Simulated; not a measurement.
Results of a calculation; reference values are marked as such.
Species: Ac LXXXIII. Configuration: [He] 2s2 2p3. Level of theory: scalar-relativistic Kohn-Sham, r2SCAN, spin-polarised, spherical densities, finite nucleus; open shells are filled with parallel spins first (spin-orbit coupling, left out, can overturn this in heavy ions); meta-GGA in the generalised Kohn-Sham scheme; Fermi nuclear charge, rms radius 5.6697 fm (a radial shooting solver on a logarithmic mesh with Libxc functionals).

Normalised radial functions P(r) = r R(r), r in bohr:

| r | 2p down |
|---|---|
| 0.0006217 | 0.0169 |
| 0.0006788 | 0.0194 |
| 0.0007472 | 0.0227 |
| 0.0008225 | 0.0265 |
| 0.0008982 | 0.0305 |
| 0.0009887 | 0.0356 |
| 0.001088 | 0.0416 |
| 0.001188 | 0.0479 |
| 0.001308 | 0.0559 |
| 0.00144 | 0.0653 |
| 0.001572 | 0.0752 |
| 0.001731 | 0.0877 |
| 0.001905 | 0.1023 |
| 0.002081 | 0.1178 |
| 0.00229 | 0.1373 |
| 0.002521 | 0.1599 |
| 0.002753 | 0.1839 |
| 0.00303 | 0.2141 |
| 0.003336 | 0.2490 |
| 0.003642 | 0.2857 |
| 0.004009 | 0.3318 |
| 0.004413 | 0.3848 |
| 0.004819 | 0.4403 |
| 0.005305 | 0.5094 |
| 0.005839 | 0.5884 |
| 0.006377 | 0.6704 |
| 0.007019 | 0.7715 |
| 0.007726 | 0.8857 |
| 0.008437 | 1.0029 |
| 0.009287 | 1.1452 |
| 0.01022 | 1.3035 |
| 0.01116 | 1.4629 |
| 0.01229 | 1.6527 |
| 0.01353 | 1.8586 |
| 0.01477 | 2.0606 |
| 0.01626 | 2.2938 |
| 0.0179 | 2.5375 |
| 0.01954 | 2.7670 |
| 0.02151 | 3.0196 |
| 0.02368 | 3.2683 |
| 0.02586 | 3.4863 |
| 0.02846 | 3.7049 |
| 0.03133 | 3.8939 |
| 0.03421 | 4.0322 |
| 0.03766 | 4.1353 |
| 0.04146 | 4.1794 |
| 0.04527 | 4.1610 |
| 0.04983 | 4.0713 |
| 0.05485 | 3.9065 |
| 0.0599 | 3.6912 |
| 0.06593 | 3.3925 |
| 0.07258 | 3.0383 |
| 0.07925 | 2.6786 |
| 0.08724 | 2.2658 |
| 0.09603 | 1.8520 |
| 0.1049 | 1.4894 |
| 0.1154 | 1.1286 |
| 0.1271 | 0.8173 |
| 0.1387 | 0.5819 |
| 0.1527 | 0.3812 |
| 0.1681 | 0.2351 |
| 0.1836 | 0.1425 |
| 0.2021 | 0.0770 |

2p down (empty): eigenvalue -25396 eV, 0 radial nodes, <r> = 0.0539 bohr, 90 % of the charge inside 0.0876 bohr.

Time and hardware: the calculation behind this took 0.05 s (wall time) on one thread (processor not recorded).
